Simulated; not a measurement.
Reaction (formal exchange of groups at a Zn–N bond): `[SiH3][N]([SiH3])[ZnH]` + `CC(N)=S` → `C[C](=S)[ZnH]` + `NN([SiH3])[SiH3]`

Isolated molecules relaxed with PBE0-D4/def2-TZVP; ΔE leaves out vibrations. CBS: MP2 limit from def2 TZ/QZ plus the TZ coupled-cluster correction, frozen cores. DFT in def2-TZVPP. Scalar relativity is left out up to krypton. Each species was taken in one conformer, which may not be the lowest.

CCSD(T)/CBS gives +61.0 kcal/mol.

(1) Another level gave +61.4 kcal/mol. Which?
A. PBE-D4/def2-TZVPP
B. r2SCAN0-D4/def2-TZVPP
C. BLYP/def2-TZVPP
D. CAM-B3LYP/def2-TZVPP

Largest T1 diagnostic among the species: 0.019.

Answers

(1) D. CAM-B3LYP 61.4, r2SCAN0-D4 64.2, PBE-D4 59.3, BLYP 58.1 kcal/mol.

From PBE to PBE0 (25 % exact exchange), in def2-TZVPP and without D4, ΔE moves by +2.3 kcal/mol. Leaving LDA and LC-ωPBE aside and taking each functional with its dispersion term where it has one, the values, not all of them listed here, spread over 5.5 kcal/mol, from BLYP-D4 to r2SCAN0-D4. LDA lies +2.4 kcal/mol from PBE without D4.

CCSD(T)/CBS has its own doubt, a few kJ/mol, so smaller differences from it don't rank the levels.

Wall-clock times of runs on species here (8 to 12 atoms): BLYP-D4/def2-TZVPP single point (4 runs), 1.4 to 3 s each; PBE0-D4/def2-TZVP vibrational analysis (4 runs), 92 s to 2.8 min each. They ran on 2 to 4 threads of various Arm Neoverse and Intel Xeon processors. The hosts were shared, so the times are rough. The program was a development build.
